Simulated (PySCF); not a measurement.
PySCF was given this input:
```python
from pyscf import gto, scf, dft

mol = gto.Mole()
mol.atom = '''
    O     0.08881149    1.41624147   -0.02329658
    C     0.00962973    0.14136308    0.27258208
    H     0.01101452    0.11356863    1.39709535
    C    -1.32014766   -0.54404154   -0.11876877
    C     1.24109746   -0.70477262   -0.12589560
    H    -1.36361392   -0.61281193   -1.20330932
    H     1.26961269   -0.77806021   -1.21063645
    H    -2.16293297    0.05262281    0.21942231
    H     2.15372551   -0.21826934    0.20741092
    H    -1.38199246   -1.54074182    0.30800656
    H     1.18021755   -1.70153345    0.30087704
'''
mol.basis = '6-31g*'
mol.spin = 1
mol.verbose = 4
mol.build()

mf = dft.UKS(mol)
mf.xc = 'b3lyp'
mf.kernel()
```

What does this run give for the dipole moment, Mulliken (on the basis functions themselves) charges in atom order, <S^2>?


- dipole moment: 1.96 D
- Mulliken (on the basis functions themselves) charges in atom order: O1 -0.32, C2 0.14, H3 0.17, C4 -0.46, C5 -0.46, H6 0.16, H7 0.16, H8 0.16, H9 0.16, H10 0.14, H11 0.14
- <S^2>: 0.754

These values belong to the state on which the SCF converged, which isn't shown to be the lowest.
